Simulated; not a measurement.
A barrier at the coupled-cluster level

Start structure (C2H8OSi, closed shell), relaxed at PBE0-D4/def2-TZVP:

```
12
angstrom
Si 1.4206 -0.6217 0.3483
C 1.3489 1.2883 0.2887
H -0.1119 -1.7191 -1.2437
O -0.1995 -0.8493 -0.8404
C -1.5319 -0.6449 -0.3504
H 0.5096 -0.7884 1.5701
H 1.9889 1.6492 1.1038
H 1.7701 1.6775 -0.6415
H 0.3624 1.7354 0.4427
H -1.7694 -1.3748 0.4244
H -1.5477 0.3541 0.0765
H -2.2400 -0.7062 -1.1786
```

The step: CH₄Si ([CH3][SiH]) + CH₄O ([CH3][OH]) → C₂H₈OSi (CO[SiH2]C); bonds formed: Si1–H3; dative contacts that become bonds: Si1–O4; bonds broken: H3–O4. Program: an electronic-structure code. Basis: def2-TZVPP and def2-QZVPP. Cores are frozen in the correlated methods. Extrapolation: Hartree–Fock as exp(−7.88 √X), correlation as X^−2.97. Energies below are by CCSD(T) at an estimated basis limit (MP2 extrapolated from triple and quadruple zeta, plus CCSD(T) − MP2 in triple zeta).

**Question.** What are the electronic barrier and the energy of the step, from the start structure to the end structure? (To be estimated.)

**Answer.** The calculation gives: Barrier 81.9 kJ/mol; step energy -255.2 kJ/mol (downhill); reverse barrier, their difference, 337.1 kJ/mol. Barrier and step energy count from the start structure, the reverse barrier from the end structure.

The saddle point: One imaginary mode of 1465i cm⁻¹.
```tsv
pair	start (Å)	saddle (Å)	end (Å)
Si1–H3	2.47	1.64	1.49
Si1–O4	2.02	1.89	1.65
H3–O4	0.96	1.24	2.57
```

Zero-point energy (harmonic, PBE0-D4): ZPE is 257.2 kJ/mol at the start and 242.8 kJ/mol at the saddle, so the barrier goes from 81.9 to 67.5 kJ/mol.

First-order rate constant out of the start structure at 298 K by transition-state theory, with harmonic vibrational free energies alone and no tunnelling: ΔA‡ = 68.5 kJ/mol, so k = (kB T/h) exp(−ΔA‡/kB T) ≈ 10^1 s⁻¹ (an order of magnitude at best: rotation, the number of equivalent paths and anharmonicity are left out).

The T1 diagnostic stays at or below 0.014. The restricted Hartree–Fock reference is unstable towards an unrestricted one at one or more of these structures.

Losses and insertions of silylenes and their heavier kin drive the gas-phase chemistry of silicon and germanium vapour deposition.

Labels in which every atom is bracketed show which atoms are joined, not bond orders.

For scale, one of the runs: CCSD(T)/def2-TZVPP, 247 basis functions (an equivalent command: `dft run in.yaml --threads 4`). The run took 96 s on 4 CPU threads (shared host), with 5.1 GiB of host memory at its peak.
